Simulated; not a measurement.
C3H12Si3, SMILES [SiH3][SiH2][SiH]1CCC1.

Geometry: PBE0-D3(BJ)/def2-SVP. This is a generated structure with no PubChem entry under its InChIKey; it may be hypothetical. The values are those of a single conformer.

Two levels are set side by side: PBE/def2-SVPD and CAM-B3LYP/def2-SVPD. Energy differences of separate SCF runs at the same geometry; the states with an electron removed or added have multiplicity 2 and 2. Differences are taken from unrounded values.

```tsv
quantity	CAM-B3LYP
vertical ionisation energy (eV)	9.32
vertical singlet–triplet gap (eV)	5.81
```

**Question.** What does PBE give, and how far is it from CAM-B3LYP? (An estimate is asked for; the answer gives what the named calculation found.)

**Answer.** 
```tsv
quantity	PBE	PBE minus CAM-B3LYP
vertical ionisation energy (eV)	8.84	-0.48
vertical singlet–triplet gap (eV)	5.19	-0.62
```
